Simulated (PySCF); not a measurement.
Species: C6H8FNSi.
SMILES with atom numbers: `[CH2:1]=[CH:2][SiH2:3][n:4]1[cH:5][cH:6][c:7]([F:8])[cH:9]1` (hydrogens: H10, H11 on C1; H12 on C2; H13, H14 on Si3; H15 on C5; H16 on C6; H17 on C9)

Computed geometry: GFN2-xTB, gas phase.

Question: Give the optimised bond lengths and angles.

Answer: 
```csv
bond,length (bohr),order
C1=C2,2.503,double
C2–Si3,3.553,single
Si3–N4,3.322,single
N4–C5,2.581,aromatic
C5–C6,2.576,aromatic
C6–C7,2.668,aromatic
C7–F8,2.542,single
C7–C9,2.573,aromatic
N4–C9,2.589,aromatic
C1–H10,2.037,single
C1–H11,2.040,single
C2–H12,2.050,single
"Si3–H13, Si3–H14",2.769,single
C5–H15,2.025,single
C6–H16,2.024,single
C9–H17,2.023,single
```

Bonds in one row agree within 0.02 bohr and their mean is given. Orders are formal, as drawn. A selection of angles:
```csv
angle,degrees
C2–C1–H10,121.7
C2–C1–H11,122.5
H10–C1–H11,115.7
C1–C2–Si3,124.8
C1–C2–H12,118.1
Si3–C2–H12,117.1
C2–Si3–N4,106.0
C2–Si3–H13,112.6
C2–Si3–H14,112.1
N4–Si3–H13,104.9
N4–Si3–H14,108.7
H13–Si3–H14,112.0
Si3–N4–C5,126.6
Si3–N4–C9,125.5
C5–N4–C9,107.7
N4–C5–C6,110.2
N4–C5–H15,120.2
C6–C5–H15,129.6
C5–C6–C7,105.4
C5–C6–H16,128.0
C7–C6–H16,126.6
C6–C7–F8,125.4
C6–C7–C9,108.6
F8–C7–C9,125.9
C7–C9–H17,130.4
N4–C9–C7,108.1
N4–C9–H17,121.6
```

Dihedral angles: C1–C2–Si3–N4 -143° (anticlinal); C2–Si3–N4–C5 -146° (anticlinal). The mirror-image conformer, all signs reversed, is as good.

The 5-membered ring N4–C5–C6–C7–C9 has internal angles of 105.4° to 110.2° (sum 540°, against 540° for a flat polygon); it is planar, 0.00 Å rms from its mean plane, widest ring torsion 0°. The 4 C–C bonds span 1.325 Å (C1=C2, drawn double) to 1.412 Å (C6–C7, aromatic), a spread of 0.087 Å. Si3 (SiH2 silicon) is distorted tetrahedral (angles from 104.9° to 112.6°). Of the pairs four or more bonds apart, C2···H17 is among the closest relative to their van der Waals radii: 2.94 Å, 101 % of the sum of Bondi's values. N4 (pyrrole-type nitrogen) is planar (angles 126.6°, 125.5° and 107.7°, sum 359.9°, 0.03 Å off the plane of its three neighbours).

Point group: C1 (no symmetry element, even within 0.4 Å). Whether it is a minimum is left open (no frequencies). The numbers are those of one conformer.

The PBE0/pcSseg-1 NMR shielding run behind this (17 atoms in its input) took 48 s on one thread (processor not recorded).
